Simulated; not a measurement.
`O[SiH](O)C[SiH](O)Cl`, relaxed with RKS PBE0-D4/def2-TZVP from a GFN2-xTB geometry. The force threshold is 0.005 eV/Å; the program also tests the step.

Total charge 0; spin multiplicity 1.

Start:

```xyz
14

O     1.097   -0.018    1.561
Si    1.063    0.873    0.193
O     2.144    0.145   -0.787
C    -0.712    0.781   -0.453
Si   -1.394   -0.990   -0.404
O    -1.186   -1.625    1.070
Cl   -3.383   -1.005   -0.721
H     1.945   -0.270    1.916
H     1.494    2.242    0.471
H     2.239    0.412   -1.695
H    -0.757    1.185   -1.462
H    -1.343    1.425    0.157
H    -0.777   -1.842   -1.419
H    -0.430   -1.313    1.572
```

```tsv
step	energy (eV)	largest force (eV/Å)	largest move (Å)
1	-35562.1808	0.857	0.000
2	-35562.2471	0.364	0.065
3	-35562.2623	0.146	0.046
4	-35562.2640	0.230	0.127
5	-35562.2730	0.135	0.032
6	-35562.2789	0.129	0.198
7 (rejected)	-35562.2750	0.115	0.117
8	-35562.2820	0.027	0.058
9	-35562.2832	0.084	0.076
10	-35562.2839	0.230	0.044
11 (rejected)	-35562.2830	0.127	0.200
13	-35562.2861	0.065	0.031
15	-35562.2867	0.197	0.074
17	-35562.2895	0.025	0.056
19	-35562.2899	0.022	0.023
21 (rejected)	-35562.2505	1.330	0.032
23 (rejected)	-35562.2882	0.523	0.073
25	-35562.2911	0.104	0.037
27	-35562.2913	0.021	0.023
29	-35562.2914	0.022	0.023
31	-35562.2914	0.006	0.003
32	-35562.2914	0.003	0.004
```

End:

```xyz
14

O     1.067    0.076    1.552
Si    1.019    0.843    0.083
O     1.921    0.086   -1.058
C    -0.745    0.721   -0.437
Si   -1.440   -1.012   -0.437
O    -0.948   -1.840    0.878
Cl   -3.497   -0.889   -0.411
H     1.833    0.185    2.116
H     1.538    2.225    0.273
H     2.857    0.274   -1.121
H    -0.871    1.153   -1.435
H    -1.348    1.316    0.257
H    -1.106   -1.747   -1.674
H    -0.280   -1.392    1.414
```

It took 98 s on 2 threads of an AMD EPYC 7R13 on a shared host and a share of an NVIDIA H100 80 GB, with 0.92 GiB of host memory at the peak.
